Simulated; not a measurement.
Values are calculated unless marked as measured or tabulated.
Species: Pa3+. Configuration: [Rn] 5f2.

Level of theory: scalar-relativistic Kohn-Sham, AM05, spin-polarised, spherical densities, point nucleus; open shells are filled with parallel spins first (spin-orbit coupling, left out, can overturn this in heavy ions) (a radial shooting solver on a logarithmic mesh with Libxc functionals).

Energy parts (eV):
total: -739921.29
kinetic: 867190.88
electron-nucleus: -1868972.28
Hartree: 274084.84
exchange-correlation: -12224.72

Orbitals (lengths in bohr, moments of r in powers of bohr; <r^-3> diverges for s and p1/2):
| orbital | occ. | eigenvalue (eV) | <r^-3> |
|---|---|---|---|
| 1s down | 1 | -112998.1 | - |
| 1s up | 1 | -112998.1 | - |
| 2s up | 1 | -21058.88 | - |
| 2s down | 1 | -21058.87 | - |
| 2p up | 3 | -17557.79 | 45340 |
| 2p down | 3 | -17557.78 | 45340 |
| 3s up | 1 | -5312.652 | - |
| 3s down | 1 | -5312.496 | - |
| 3p up | 3 | -4338.656 | 10950 |
| 3p down | 3 | -4338.495 | 10950 |
| 3d up | 5 | -3481.510 | 1229 |
| 3d down | 5 | -3481.383 | 1229 |
| 4s up | 1 | -1359.345 | - |
| 4s down | 1 | -1359.229 | - |
| 4p up | 3 | -1041.162 | 2862 |
| 4p down | 3 | -1041.058 | 2862 |
| 4d up | 5 | -716.9827 | 291.9 |
| 4d down | 5 | -716.8707 | 291.9 |
| 4f up | 7 | -371.3519 | 64.76 |
| 4f down | 7 | -371.1885 | 64.76 |
| 5s up | 1 | -317.0985 | - |
| 5s down | 1 | -316.5527 | - |
| 5p up | 3 | -219.3644 | 667.3 |
| 5p down | 3 | -218.6299 | 669.7 |
| 5d up | 5 | -115.7575 | 54.71 |
| 5d down | 5 | -114.7898 | 55.02 |
| 6s up | 1 | -68.5098 | - |
| 6s down | 1 | -67.3572 | - |
| 6p up | 3 | -44.7076 | 112.6 |
| 6p down | 3 | -43.7746 | 110.4 |
| 5f up | 2 | -24.7855 | 5.030 |
| 5f down | 0 | -23.7092 | 4.982 |
| 6d up | 0 | -22.0540 | 6.012 |
| 6d down | 0 | -21.5173 | 5.756 |
| 7s up | 0 | -21.3238 | - |
| 7s down | 0 | -21.0114 | - |

The highest occupied level is 5f up at -24.786 eV. Summed over all electrons, <r^2> = 52.15 bohr^2, which gives a Langevin (diamagnetic) susceptibility term of -41.3 x 10^-6 cm^3/mol.

Timing: the run behind this took 0.7 s on one thread (processor not recorded).
